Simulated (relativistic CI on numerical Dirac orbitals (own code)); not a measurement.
Radial Dirac CI calculation of Si I.

Command:

```sh
python run_levels.py task.json out
```

Input:

```
atom Si  Z=14  charge=0  electrons=14
nucleus A=28  rms_radius_fm=3.1224
hamiltonian dirac-coulomb  breit=on  qed=on  c_scale=1
orbitals kli  potential=per-configuration
slater_scale 1
correlation none
mixing on
grid step=0.0125 r_max=149
scf mixing=0.05 start=green max_iterations=150 tolerance=2e-08 node_fill=0.01
configurations
  [Ne] 3s2 3p2
  [Ne] 3s2 3p 3d
  [Ne] 3s 3p3
  [Ne] 3s2 3p 4s
  [Ne] 3s2 3d2
end
```

Output:

```
SCF 1: [Ne] 3s2 3p2
 iter      energy (Ha)   residual   last orbital (Ha)
    1      -288.894104   4.89e-01     -0.23218
    2      -288.972861   4.48e-01     -0.23242
    3      -289.447950   3.58e-02     -0.24081
    4      -289.448614   4.60e-02     -0.25956
    5      -289.455959   3.74e-03     -0.27449
    6      -289.455956   7.83e-03     -0.27818
    7      -289.456216   6.88e-04     -0.27591
    8      -289.456218   3.24e-04     -0.27541
    9      -289.456223   5.40e-05     -0.27568
   10      -289.456224   2.23e-05     -0.27575
   11      -289.456223   1.47e-06     -0.27573
   12      -289.456223   8.92e-08     -0.27573
   13      -289.456223   1.25e-08     -0.27573
SCF 2: [Ne] 3s2 3p 3d
 iter      energy (Ha)   residual   last orbital (Ha)
    1      -288.716495   4.32e-01     -0.05775
    2      -288.789288   4.01e-01     -0.05788
    3      -289.248789   2.73e-02     -0.06148
    4      -289.247151   2.89e-02     -0.06072
    5      -289.251959   4.78e-03     -0.05932
    6      -289.252123   1.89e-03     -0.05913
    7      -289.252408   1.32e-03     -0.05857
    8      -289.252449   6.06e-04     -0.05854
    9      -289.252515   1.92e-04     -0.05839
   10      -289.252524   6.08e-05     -0.05836
   11      -289.252524   2.93e-06     -0.05835
   12      -289.252524   1.65e-06     -0.05835
   13      -289.252524   9.96e-08     -0.05835
   14      -289.252524   1.04e-07     -0.05835
   15      -289.252524   1.04e-09     -0.05835
      ... 26 steps not shown
SCF 5: [Ne] 3s2 3d2
 iter      energy (Ha)   residual   last orbital (Ha)
    1      -288.372051   3.95e-01     -0.05775
    2      -288.448308   3.67e-01     -0.05945
    3      -288.930784   5.95e-02     -0.09854
    4      -288.930355   6.18e-02     -0.09716
    5      -288.941113   1.46e-02     -0.08347
    6      -288.941318   8.08e-03     -0.08858
    7      -288.941834   4.07e-03     -0.08410
    8      -288.941827   1.68e-03     -0.08484
    9      -288.941830   2.63e-04     -0.08563
   10      -288.941832   7.04e-05     -0.08553
   11      -288.941834   5.97e-06     -0.08549
   12      -288.941834   5.56e-07     -0.08549
   13      -288.941834   2.59e-07     -0.08549
   14      -288.941834   1.00e-08     -0.08549
orbital energies (Ha): 1s -65.7719  2s -5.3641  2p1/2 -3.7516  2p3/2 -3.7278  3s -0.5202  3p1/2 -0.2768  3p3/2 -0.2757
configuration averages (Ha): Dirac-Coulomb, Breit, QED
  3s2 3p2                       -289.456223    0.054834    0.035805
  3s2 3p 3d                     -289.252524    0.054802    0.035829
  3s 3p3                        -289.200512    0.054799    0.035714
  3s2 3p 4s                     -289.302722    0.054816    0.035838
  3s2 3d2                       -288.941834    0.054721    0.035849
levels: no., configuration, term, J, E (cm-1), weight
   1 3s2 3p2                3P   0                0.0  1.00
   2 3s2 3p2                3P   1               76.7  1.00
   3 3s2 3p2                3P   2              224.4  1.00
   4 3s2 3p2                1D   2             8585.0  1.00
   5 3s2 3p2                1S   0            19798.0  0.98
   6 3s 3p3                 5S*  2            22205.8  1.00
   7 3s2 3p 4s              3P*  0            37749.1  1.00
   8 3s2 3p 4s              3P*  1            37831.0  0.99
   9 3s2 3p 4s              3P*  2            38025.1  0.99
  10 3s2 3p 4s              1P*  1            39551.8  0.97
  11 3s2 3p 3d              3D*  1            43508.6  0.59
  12 3s2 3p 3d              3D*  2            43531.7  0.59
  13 3s2 3p 3d              3D*  3            43569.9  0.59
  14 3s2 3p 3d              1D*  2            46412.1  0.96
lowest total energy -289.387340 Ha
end: converged
```

Against the reference input this run has: SCF mixing 0.05, node fill of the KLI weights 0.01. The reference run ends at -289.387503 Ha with Breit and QED terms.

With so few configurations and no correlation, terms lie too far apart (by 10 to 50 % or more near neutrality), their order can be wrong, and levels of other configurations are missing.
